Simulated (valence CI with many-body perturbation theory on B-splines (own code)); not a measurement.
# Lv⁴⁴⁺: calculated level list

Method: relativistic CI+MBPT: four valence electrons over a frozen Dirac-Fock core [Xe] 4f14, radial functions for each j: 7 s, 7 p, 8 d, 6 f, 4 g, 1 h, with the one-electron correlation potential Σ1, the two-electron term Σ2, the three-electron term Σ3, Breit, model QED; selected CI, second order for the rest, scaled by the run's own slope (own B-spline code, finite nucleus).

The last digits are not significant, and no measured levels were compared; by estimate large intervals hold to a few tenths of a per cent, small ones and those within an open d or f shell to about a per cent. Excitations out of the core, of the other parity, are not computed and may begin above about 143 eV (a cautious bound); beyond it only levels of the ground parity were kept, without lifetimes. The start configuration was taken from a lighter ion of the sequence.

Levels 1 to 34 of 34, with energies above the lowest level, (5d3/2^4) J=0. "Leading %" is the weight of the configuration and term that name the level; weights of strongly mixed levels are sums over their largest components and can fall short. In the jj column 3d3/2^4 stands for four electrons in 3d with j = 3/2.

| No. | Configuration | Term | J | E (cm⁻¹) | Leading % | Leading jj | Second component |
| --- | --- | --- | --- | --- | --- | --- | --- |
| 1 | 5d⁴ | ³P | 0 | 0 | 61 | 5d3/2^4 (100 %) | 22 % 5d⁴ ⁵D |
| 2 | 5d⁴ | ⁵D | 1 | 375920 | 53 | 5d3/2^3 5d5/2 (100 %) | 47 % 5d⁴ ³P |
| 3 | 5d⁴ | ³F | 4 | 412620 | 27 | 5d3/2^3 5d5/2 (100 %) | 27 % 5d⁴ ¹G |
| 4 | 5d⁴ | ⁵D | 2 | 421230 | 23 | 5d3/2^3 5d5/2 (99 %) | 21 % 5d⁴ ¹D |
| 5 | 5d⁴ | ³F | 3 | 429210 | 32 | 5d3/2^3 5d5/2 (99 %) | 20 % 5d⁴ ³G |
| 6 | 5d⁴ | ⁵D | 2 | 775040 | 61 | 5d3/2^2 5d5/2^2 (99 %) | 15 % 5d⁴ ³P |
| 7 | 5d⁴ | ⁵D | 0 | 777290 | 68 | 5d3/2^2 5d5/2^2 (99 %) | 24 % 5d⁴ ¹S |
| 8 | 5d⁴ | ³H | 4 | 788210 | 41 | 5d3/2^2 5d5/2^2 (100 %) | 31 % 5d⁴ ⁵D |
| 9 | 5d⁴ | ⁵D | 3 | 791240 | 47 | 5d3/2^2 5d5/2^2 (99 %) | 26 % 5d⁴ ³G |
| 10 | 5d⁴ | ³H | 5 | 803910 | 65 | 5d3/2^2 5d5/2^2 (100 %) | 35 % 5d⁴ ³G |
| 11 | 5d⁴ | ¹I | 6 | 815030 | 57 | 5d3/2^2 5d5/2^2 (100 %) | 43 % 5d⁴ ³H |
| 12 | 5d⁴ | ³D | 1 | 816400 | 47 | 5d3/2^2 5d5/2^2 (99 %) | 37 % 5d⁴ ³P |
| 13 | 5d⁴ | ³F | 3 | 823300 | 45 | 5d3/2^2 5d5/2^2 (99 %) | 24 % 5d⁴ ³G |
| 14 | 5d⁴ | ³G | 4 | 829210 | 50 | 5d3/2^2 5d5/2^2 (99 %) | 42 % 5d⁴ ¹G |
| 15 | 5d⁴ | ³F | 2 | 831770 | 35 | 5d3/2^2 5d5/2^2 (99 %) | 29 % 5d⁴ ³P |
| 16 | 5d⁴ | ³F | 2 | 866260 | 55 | 5d3/2^2 5d5/2^2 (99 %) | 27 % 5d⁴ ³P |
| 17 | 5d⁴ | ³F | 4 | 879740 | 64 | 5d3/2^2 5d5/2^2 (99 %) | 31 % 5d⁴ ¹G |
| 18 | 5d⁴ | ¹D | 2 | 915890 | 54 | 5d3/2^2 5d5/2^2 (99 %) | 22 % 5d⁴ ³P |
| 19 | 5d⁴ | ¹S | 0 | 964030 | 60 | 5d3/2^2 5d5/2^2 (98 %) | 40 % 5d⁴ ³P |
| 20 | 5d⁴ | ⁵D | 4 | 1189500 | 44 | 5d3/2 5d5/2^3 (99 %) | 23 % 5d⁴ ³H |
| 21 | 5d⁴ | ⁵D | 3 | 1191200 | 38 | 5d3/2 5d5/2^3 (99 %) | 38 % 5d⁴ ³F |
| 22 | 5d⁴ | ³D | 1 | 1204900 | 41 | 5d3/2 5d5/2^3 (99 %) | 30 % 5d⁴ ³P |
| 23 | 5d⁴ | ³G | 5 | 1213000 | 65 | 5d3/2 5d5/2^3 (100 %) | 35 % 5d⁴ ³H |
| 24 | 5d⁴ | ³H | 6 | 1216100 | 57 | 5d3/2 5d5/2^3 (100 %) | 43 % 5d⁴ ¹I |
| 25 | 5d⁴ | ³F | 2 | 1232100 | 45 | 5d3/2 5d5/2^3 (99 %) | 35 % 5d⁴ ³P |
| 26 | 5d⁴ | ³D | 3 | 1238300 | 36 | 5d3/2 5d5/2^3 (99 %) | 27 % 5d⁴ ¹F |
| 27 | 5d⁴ | ¹S | 0 | 1256700 | 63 | 5d3/2 5d5/2^3 (97 %) | 32 % 5d⁴ ³P |
| 28 | 5d⁴ | ³P | 1 | 1275400 | 85 | 5d3/2 5d5/2^3 (99 %) | 12 % 5d⁴ ³D |
| 29 | 5d⁴ | ³F | 3 | 1278000 | 62 | 5d3/2 5d5/2^3 (100 %) | 34 % 5d⁴ ¹F |
| 30 | 5d⁴ | ¹G | 4 | 1280500 | 60 | 5d3/2 5d5/2^3 (99 %) | 25 % 5d⁴ ³F |
| 31 | 5d⁴ | ¹D | 2 | 1286900 | 50 | 5d3/2 5d5/2^3 (98 %) | 27 % 5d⁴ ³P |
| 32 | 5d⁴ | ³F | 4 | 1620600 | 45 | 5d5/2^4 (99 %) | 20 % 5d⁴ ¹G |
| 33 | 5d⁴ | ¹D | 2 | 1643700 | 28 | 5d5/2^4 (99 %) | 28 % 5d⁴ ³P |
| 34 | 5d⁴ | ³P | 0 | 1707600 | 59 | 5d5/2^4 (98 %) | 37 % 5d⁴ ¹S |

The ionisation energy to 5d³ ²D3/2 of the next ion comes out as 1748.9 eV. All 34 levels together are meant to be complete up to 1154000 cm⁻¹.

The run behind this took 72 s of wall time on one thread of Intel Xeon at 2.3 GHz. The host was shared with other jobs.
